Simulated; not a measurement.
The numbers below are computed, except where a source is named.
All-electron atom: Cf+ in [Rn] 5f10 6d1 (not the ground configuration).

Code: a radial shooting solver on a logarithmic mesh with Libxc functionals. Model: scalar-relativistic Kohn-Sham, LDA (Slater exchange, Perdew-Wang correlation), spin-polarised, spherical densities, finite nucleus; open shells are filled with parallel spins first (spin-orbit coupling, left out, can overturn this in heavy ions); Fermi nuclear charge, rms radius 5.84 fm (estimated from 0.836 A^(1/3) + 0.57 fm).

Energy parts (eV):
| part | energy |
|---|---|
| total | -895167.92 |
| kinetic | 1081665.09 |
| electron-nucleus | -2292739.73 |
| Hartree | 329897.42 |
| exchange-correlation | -13990.70 |

Orbitals (lengths in bohr, moments of r in powers of bohr; r(90%) holds 90 % of the orbital's charge):
orbital  occ.  eigenvalue (eV)       <r^4>  r(90%)
1s up       1        -135393.9   1.392e-07  0.0231
1s down     1        -135393.9   1.392e-07  0.0231
2s up       1        -25955.61  0.00001844  0.0815
2s down     1        -25955.57  0.00001844  0.0815
2p up       3        -21068.92  0.00001795  0.0809
2p down     3        -21068.88  0.00001795  0.0809
3s up       1        -6687.988   0.0006486   0.198
3s down     1        -6687.493   0.0006486   0.198
3p up       3        -5351.094   0.0008131   0.210
3p down     3        -5350.577   0.0008131   0.210
3d up       5        -4298.347   0.0006333   0.198
3d down     5        -4297.922   0.0006333   0.198
4s up       1        -1767.929     0.01270   0.413
4s down     1        -1767.558     0.01269   0.413
4p up       3        -1332.160     0.01822   0.453
4p down     3        -1331.815     0.01822   0.453
4d up       5        -931.7385     0.02246   0.479
4d down     5        -931.3580     0.02244   0.479
4f up       7        -521.3734     0.02340   0.485
4f down     7        -520.8486     0.02335   0.485
5s up       1        -407.8153      0.2106   0.831
5s down     1        -406.2426      0.2096   0.830
5p up       3        -268.6472      0.3553   0.948
5p down     3        -266.7118      0.3536   0.947
5d up       5        -133.0457      0.6954    1.12
5d down     5        -130.8305      0.6936    1.12
5f up       7         -10.7922       7.740    1.94
5f down     3          -8.6247       9.342    2.00
6s up       1         -62.8546       5.191    1.85
6s down     1         -60.7778       5.294    1.86
6p up       3         -30.7397       14.72    2.41
6p down     3         -29.0797       15.33    2.43
6d up       1          -6.4676       225.5    4.80
6d down     0          -5.5180       297.6    5.14

The highest occupied level is 6d up at -6.468 eV. Spin moment in Bohr magnetons: 5. Summed over all electrons, <r^2> = 66.25 bohr^2, which gives a Langevin (diamagnetic) susceptibility term of -52.5 x 10^-6 cm^3/mol. The electron density at the nucleus is 1.144e+07 e/bohr^3 (large components only). The spin density at the nucleus is -22.23 e/bohr^3 (1s -0.04, 2s -3.34, 3s -12.99, 4s 9.44, 5s -48.06, 6s 32.76). The density falls to 0.001 e/bohr^3 at r = 4.15 bohr.

Cost: the run behind this took 0.38 s of wall time on one thread (processor not recorded).
